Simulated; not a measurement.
# Nudged elastic band run: SiC$_{18}$Cl$_{2}$

Input file:

```yaml
crystal:
  lattice:
    - [7.398, 0.0, 0.0]
    - [-3.699, 6.406856, 0.0]
    - [0.0, 0.0, 13.0]
  atoms:
    - { symbol: C, position: [0.00150997, 0.00060439, 0.07114641] }
    - { symbol: C, position: [0.22246456, 0.11164411, 0.07118639] }
    - { symbol: C, position: [0.00039745, 0.33296158, 0.06997914] }
    - { symbol: C, position: [0.22224493, 0.44374039, 0.07206141] }
    - { symbol: C, position: [0.0017305, 0.66850553, 0.07204999] }
    - { symbol: C, position: [0.22357646, 0.7792836, 0.06998546] }
    - { symbol: C, position: [0.33444314, 0.00103612, 0.07161653] }
    - { symbol: C, position: [0.55705156, 0.11166616, 0.0712186] }
    - { symbol: C, position: [0.32867457, 0.33098267, 0.07623576] }
    - { symbol: C, position: [0.55195996, 0.43614607, 0.09669439] }
    - { symbol: C, position: [0.33464859, 0.66852793, 0.07203686] }
    - { symbol: C, position: [0.55384336, 0.78123359, 0.07616078] }
    - { symbol: C, position: [0.66691566, 0.00057376, 0.07118695] }
    - { symbol: C, position: [0.88953161, 0.11120563, 0.07157946] }
    - { symbol: C, position: [0.67013568, 0.33100664, 0.07622855] }
    - { symbol: C, position: [0.88932631, 0.44372526, 0.07204064] }
    - { symbol: C, position: [0.67202938, 0.67611892, 0.09659684] }
    - { symbol: C, position: [0.89528867, 0.78125747, 0.07618127] }
    - { symbol: Si, position: [0.61210903, 0.55633251, 0.23098549] }
    - { symbol: Cl, position: [0.3860104, 0.55709816, 0.31765578] }
    - { symbol: Cl, position: [0.83873812, 0.55657151, 0.31763533] }
basis:
  ecutwfc: 420.0
kpoints:
  mp_grid: { grid: [2, 2, 1] }
hamiltonian:
  xc: pbesol
  pseudopotentials: { kind: paw, paw: { folder: soft_1 } }
scf:
  occupations: { method: gaussian, width: 0.02 }
  lower_state_search: "off"
neb:
  images: 5
  f_tol: 0.05
  initial_path: idpp
  max_iterations: 41
  optimiser: lbfgs
  final_atoms:
    - { symbol: C, position: [-0.01405043, -0.01347842, 0.06495792] }
    - { symbol: C, position: [0.2067974, 0.09672342, 0.06465838] }
    - { symbol: C, position: [-0.01611903, 0.3197281, 0.06449062] }
    - { symbol: C, position: [0.20862639, 0.43210554, 0.06487454] }
    - { symbol: C, position: [-0.01396541, 0.65495009, 0.06495512] }
    - { symbol: C, position: [0.20672056, 0.7655121, 0.06466511] }
    - { symbol: C, position: [0.3172085, -0.01360077, 0.06464983] }
    - { symbol: C, position: [0.54190752, 0.09875213, 0.06447986] }
    - { symbol: C, position: [0.31917102, 0.32145943, 0.06492349] }
    - { symbol: C, position: [0.53995117, 0.43157225, 0.06558842] }
    - { symbol: C, position: [0.31907305, 0.65312508, 0.06496409] }
    - { symbol: C, position: [0.54003517, 0.76389863, 0.06558386] }
    - { symbol: C, position: [0.65270838, -0.01148692, 0.06456862] }
    - { symbol: C, position: [0.87344558, 0.09886573, 0.06461012] }
    - { symbol: C, position: [0.65262177, 0.31962335, 0.06464676] }
    - { symbol: C, position: [0.87353226, 0.43009505, 0.06465006] }
    - { symbol: C, position: [0.65080585, 0.65319561, 0.06703659] }
    - { symbol: C, position: [0.87577716, 0.7656915, 0.06551019] }
    - { symbol: Si, position: [0.55875226, 0.60900062, 0.29338282] }
    - { symbol: Cl, position: [0.74494759, 0.92835712, 0.3270486] }
    - { symbol: Cl, position: [0.76953826, 0.5045756, 0.32652428] }
  order_check: true
```

Command:

```bash
$ dft run input.yaml --threads 1 --pin off --max-ram 3072MiB --backend cpu --events-out ev --progress --plain --runs-dir out
```

Output, in part (warnings, iteration lines):

```
NEB end point (image 0): max|allowed force component| = 2.573e-2 eV/Å (the criterion of neb.relax_end_points is 1.000e-2)
NEB end point (image 6): max|allowed force component| = 2.318e-2 eV/Å (the criterion of neb.relax_end_points is 1.000e-2)
NEB iter   1: max|band force component| = 2.341e0 eV/Å  barrier→ = 0.3491 eV  barrier← = 1.6299 eV  Δτ_max = 0.0359 Å  (93 SCF iters)
NEB iter   2: max|band force component| = 1.226e0 eV/Å  barrier→ = 0.2318 eV  barrier← = 1.5126 eV  Δτ_max = 0.0430 Å  (52 SCF iters)
NEB iter   3: max|band force component| = 9.201e-1 eV/Å  barrier→ = 0.1691 eV  barrier← = 1.4499 eV  Δτ_max = 0.0457 Å  (52 SCF iters)
NEB iter   4: max|band force component| = 1.343e0 eV/Å  barrier→ = 0.1509 eV  barrier← = 1.4317 eV  Δτ_max = 0.0202 Å  (39 SCF iters)
NEB iter   5: max|band force component| = 1.056e0 eV/Å  barrier→ = 0.1292 eV  barrier← = 1.4100 eV  Δτ_max = 0.0485 Å  (38 SCF iters)
NEB iter   6: max|band force component| = 6.824e-1 eV/Å  barrier→ = 0.1159 eV  barrier← = 1.3967 eV  Δτ_max = 0.0741 Å  (38 SCF iters)
NEB iter   7: max|band force component| = 8.459e-1 eV/Å  barrier→ = 0.1024 eV  barrier← = 1.3832 eV  Δτ_max = 0.0121 Å  (37 SCF iters)
NEB iter   8: max|band force component| = 6.830e-1 eV/Å  barrier→ = 0.0921 eV  barrier← = 1.3729 eV  Δτ_max = 0.0144 Å  (33 SCF iters)
[... lines left out ...]
NEB iter  41: max|band force component| = 1.241e-1 eV/Å  barrier→ = 0.0937 eV  barrier← = 1.3745 eV  CI = image 1  Δτ_max = 0.0022 Å  (32 SCF iters)
Error: NEB band did not converge after 41 iterations: max|band force component| = 1.24e-1 eV/Å (threshold 5.0e-2); raise `neb.max_iterations` in a new run, which can start from the last band evaluated (`neb.initial_path`, with `crystal.atoms` and `neb.final_atoms` set to its first and last images), …
```

It did not converge within its limit. The band didn't meet its force threshold, so its energies are provisional: the largest band force was still 0.12 eV/Å, and over the last iterations the top stayed at 0.10 eV. Limits of this set-up: coarse k mesh, slab without dipole correction, PAW files made for another functional.

Final band (atoms are numbered from 1 in the order of the input):

```
image  path coordinate (Å)  energy (eV)  C10–Si19 (Å)  C17–Si19 (Å)
    0                 0.00        0.000          1.91          1.91
    1                 0.88        0.094          1.95          1.97
    2                 1.51       -0.711          2.37          2.59
    3                 2.17       -1.217          2.93          3.17
    4                 2.83       -1.227          3.06          3.15
    5                 3.49       -1.262          3.12          3.06
    6                 4.15       -1.281          3.21          3.00
```

Run time: 32 min on 1 thread of Arm Neoverse V1, with other jobs on the host, peak memory 1.1 GiB.
